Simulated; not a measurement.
Consider the ligand exchange at a Zn–C bond: `C[C](=S)[ZnH]` + `BNC` → `B[N](C)[ZnH]` + `CC=S`.

Program: an electronic-structure code. Geometries: PBE0-D4/def2-TZVP. ΔE: electronic, gas phase. CCSD(T)/CBS adds triple-zeta CCSD(T) − MP2 to the extrapolated MP2 energy (def2 sets, frozen cores). Functionals use def2-TZVPP. B3LYP here is the variant with VWN-RPA as its local correlation; programs differ in this. Scalar relativity is left out up to krypton.

```tsv
level	ΔE (kJ/mol)	difference from CCSD(T)/CBS
PBE-D4	-14.2	7.1
r2SCAN-D4	-17.6	3.7
PBE0-D4	-16.1	5.2
B3LYP-D4	-19.3	2.0
ωB97X-V	-20.9	0.4
r2SCAN	-17.4	3.9
B3LYP	-19.1	2.2
HF/def2-TZVPP	-22.3	-1.0
SCS-MP2/def2-TZVPP	-29.1	-7.8
CCSD/def2-TZVPP	-26.6	-5.3
CCSD(T)/def2-TZVPP	-25.7	-4.4
HF/def2-QZVPP	-23.4	-2.1
MP2/def2-QZVPP	-25.3	-4.0
SCS-MP2/def2-QZVPP	-27.0	-5.7
MP2/CBS(def2)	-23.0	-1.7
CCSD/CBS(def2)	-22.2	-0.9
CCSD(T)/CBS	-21.3	0
```

Largest T1 diagnostic among the species: 0.019.

In def2-TZVPP, CCSD(T) changes the Hartree–Fock value by −3.4 kJ/mol (the triples alone add +0.9 kJ/mol) and MP2 changes it by −5.1 kJ/mol.

CCSD(T)/CBS has its own doubt, a few kJ/mol, so smaller differences from it don't rank the levels.

Wall times of runs on species here (7 to 10 atoms): PBE-D4/def2-TZVPP single point (4 runs), 0.9 to 2.5 s each; PBE0-D4/def2-TZVP vibrational analysis (3 runs), 28 s to 1.7 min each. They ran on 4 threads of various AMD EPYC and Arm Neoverse processors. The hosts were shared, so the times are rough. The program was a development build.
